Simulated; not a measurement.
A set of 12 reactions (hydrolysis), with CCSD(T)/CBS values in kJ/mol:

| reaction | ΔE |
| --- | --- |
| `[NH2][Ga]([NH2])[OH]` + H₂O → `[NH2][Ga]([OH])[OH]` + NH₃ | -20.2 |
| `C[O][Ga]([F])[SH]` + H₂O → `[OH][Ga]([F])[SH]` + CH₃OH | -1.1 |
| `[BH2][AlH][N](C)[SiH3]` + H₂O → `[BH2][AlH][OH]` + `CN[SiH3]` | -35.7 |
| `[F][Al]([Cl])[Br]` + H₂O → `[OH][Al]([Cl])[Br]` + H–F | 41.7 |
| `O[SiH2]PS` + H₂O → `OPS` + `O[SiH3]` | 19.2 |
| `B[SiH2][SiH2]CF` + H₂O → `B[SiH2][SiH2]O` + `CF` | -85.5 |
| `C[BH][Ga]([NH2])[OH]` + H₂O → `CBO` + `[NH2][GaH][OH]` | -154.6 |
| `C[SiH2]NPS` + H₂O → `OPS` + `C[SiH2]N` | 0.7 |
| `[CH3][W](=[O])(=[O])[F]` + H₂O → `[CH3][W](=[O])(=[O])[OH]` + H–F | 20.3 |
| `[OH][Hf]([OH])([SH])[SH]` + H₂O → `[OH][Hf]([OH])([OH])[SH]` + H₂S | -26.2 |
| `OC[SiH](O)[SiH3]` + H₂O → `O[SiH](O)[SiH3]` + CH₃OH | -119.4 |
| `[F][GeH]` + H₂O → `[OH][GeH]` + H–F | 17.1 |

Computed with an electronic-structure code on PBE0-D4/def2-TZVP structures; ΔE is electronic, products minus reactants. CCSD(T)/CBS adds triple-zeta CCSD(T) − MP2 to the extrapolated MP2 energy (def2 sets, frozen cores). This one scheme is used for every species. DFT in def2-TZVPP. B3LYP here is the variant with VWN-RPA as its local correlation; programs differ in this. Elements past krypton have def2 core potentials. For Br, Ga, Ge, Hf, W outer-core shells are correlated without core-valence functions, which leaves a few kJ/mol of doubt a bond. Scalar relativity is left out up to krypton. Each species was taken in one conformer, which may not be the lowest. Close contacts that the SMILES don't draw, and that count in the energies: F···B 1.84 Å in `B[SiH2][SiH2]CF`.

Question: Give the mean, mean absolute and largest difference (level minus CCSD(T)/CBS, kJ/mol) for: PBE-D4, r2SCAN-D4, PBE0-D4, B3LYP-D4, ωB97X-V, PBE, r2SCAN, PBE0, MP2/def2-TZVPP, SCS-MP2/def2-TZVPP, CCSD(T)/def2-TZVPP, HF/def2-QZVPP, HF/CBS(def2), CCSD/CBS(def2). (An estimate is asked.)

Answer: Computed: 
| level | mean | mean absolute | largest |
| --- | --- | --- | --- |
| PBE-D4 | 1.9 | 4.7 | 14.0 |
| r2SCAN-D4 | -2.6 | 4.6 | -11.5 |
| PBE0-D4 | 0.9 | 3.5 | 6.4 |
| B3LYP-D4 | -3.2 | 5.0 | -8.9 |
| ωB97X-V | -3.5 | 5.7 | -10.5 |
| PBE | -1.5 | 5.9 | -14.0 |
| r2SCAN | -3.6 | 5.5 | -12.7 |
| PBE0 | -2.2 | 4.1 | -10.4 |
| MP2/def2-TZVPP | -2.6 | 3.2 | -9.7 |
| SCS-MP2/def2-TZVPP | -5.5 | 5.7 | -12.4 |
| CCSD(T)/def2-TZVPP | -2.4 | 2.4 | -7.3 |
| HF/def2-QZVPP | -15.1 | 19.8 | -56.4 |
| HF/CBS(def2) | -15.1 | 19.9 | -56.6 |
| CCSD/CBS(def2) | -1.9 | 2.6 | -8.2 |

The largest T1 diagnostic in the set is 0.023, for `[CH3][W](=[O])(=[O])[F]` (customary mark 0.02).

CCSD(T)/CBS is a level of theory with its own doubt, and the functionals carry their triple-zeta basis error, so these figures describe this set and don't rank the functionals.

Wall times of runs on species here (2 to 14 atoms): PBE-D4/def2-TZVPP single point (33 runs), 0.2 to 6.5 s each on 2 to 4 threads; B3LYP-D4/def2-TZVPP single point (33 runs), 0.25 to 11 s each on 2 to 4 threads; wB97X-V/def2-TZVPP single point (33 runs), 0.4 to 19 s each on 2 to 4 threads; CCSD(T)/def2-QZVPP single point (10 runs), 0.75 to 87 s each on 2 threads, plus one NVIDIA H100 GPU for 3 of the runs; PBE0-D4/def2-TZVP relaxation (33 runs), 0.6 s to 4.1 min each on 2 to 4 threads, plus one NVIDIA H100 GPU for 3 of the runs; PBE0-D4/def2-TZVP vibrational analysis (29 runs), 0.8 s to 4.3 min each on 2 to 4 threads, plus one NVIDIA H100 GPU for 3 of the runs. They ran on various AMD EPYC, Arm Neoverse and Intel Xeon processors (where recorded). Some hosts and some GPUs were shared with other jobs. The program was a development build.
